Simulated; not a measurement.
Ta III, configuration [Xe] 4f14 5d2 6s1 (not the ground configuration). Method: scalar-relativistic Kohn-Sham, BLYP, spin-polarised, spherical densities, finite nucleus; open shells are filled with parallel spins first (spin-orbit coupling, left out, can overturn this in heavy ions); Fermi nuclear charge, rms radius 5.3507 fm; computed with a radial shooting solver on a logarithmic mesh with Libxc functionals.

Radial electron density D(r) = 4 pi r^2 rho(r):

r (bohr)  D(r) (e/bohr)  spin D(r)
0.003603          43.24    0.00273
0.004883          59.93    0.00359
0.006564          77.35    0.00422
0.008897          92.45    0.00419
0.01196           99.48    0.00300
0.01621           96.42   0.000619
0.02197           89.11   -0.00124
0.02954           92.16    0.00116
0.04003           113.5     0.0117
0.05382           133.1     0.0299
0.07294           123.5     0.0557
0.09886           103.1     0.0905
0.1329            113.9      0.100
0.1801            117.3     0.0226
0.2441            75.89    -0.0129
0.3282            63.07      0.148
0.4448            73.04      0.155
0.598             49.58   -0.00941
0.8105            24.42      0.256
1.098             14.79      0.849
1.477             7.802       1.28
2.002             2.935       1.36
2.713             1.109      0.942
3.647            0.3497      0.343
4.943           0.04859     0.0485
6.645          0.002293    0.00229

D(r) has 4 maxima, at r = 0.0127, 0.0574, 0.160, 0.427 bohr, and minima at 0.0244, 0.104, 0.303 bohr, inside which lie 1.91, 11.06, 29.91 electrons.

Timing: the run behind this needed 0.27 s on one thread (processor not recorded).
